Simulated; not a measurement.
Values are calculated unless marked as measured or tabulated.
Fractional charge and spin in the 7s shell of protactinium: the spin-up occupation runs from 0 to 1 and the spin-down occupation from 0 to 1; the fullest corner is Pa, [Rn] 5f(up 1, down 1) 6d(up 0.5, down 0.5) 7s(up 1, down 1). Level of theory: scalar-relativistic Kohn-Sham, SCAN, spin-polarised, spherical densities, finite nucleus; meta-GGA in the generalised Kohn-Sham scheme; Fermi nuclear charge, rms radius of each element as measured or else 0.836 A^(1/3) + 0.57 fm (a radial shooting solver on a logarithmic mesh with Libxc functionals). Energy (eV) minus the two flat planes that join the four corners (they meet along the diagonal where the two added fractions sum to one electron); zero is where a piecewise linear energy would lie.

down \ up,0,0.25,0.5,0.75,1
0,0.000,-0.388,-0.519,-0.401,0.000
0.25,-0.388,-0.400,-0.157,0.333,-0.355
0.5,-0.519,-0.157,0.460,-0.135,-0.462
0.75,-0.401,0.333,-0.135,-0.366,-0.351
1,0.000,-0.355,-0.462,-0.351,0.000

Corners above the fullest one (they belong to Pa+ and the next ion): (up 1, down 0) 6.295 eV, (up 0, down 1) 6.295 eV, (up 0, down 0) 18.374 eV. With half an added electron in each spin the energy lies 0.460 eV from the planes, and with half an added electron in spin up alone -0.519 eV. The planes are only a guide here: the flat-plane condition holds for ground states with one frontier orbital, while this shell lies below other occupied shells, so the corners above the fullest one are inner-hole states and not the ground states of those ions.

Run times: 15 timed runs behind this needed 0.35 to 4.2 s of wall time each (median 0.37 s), on one thread (processor not recorded).
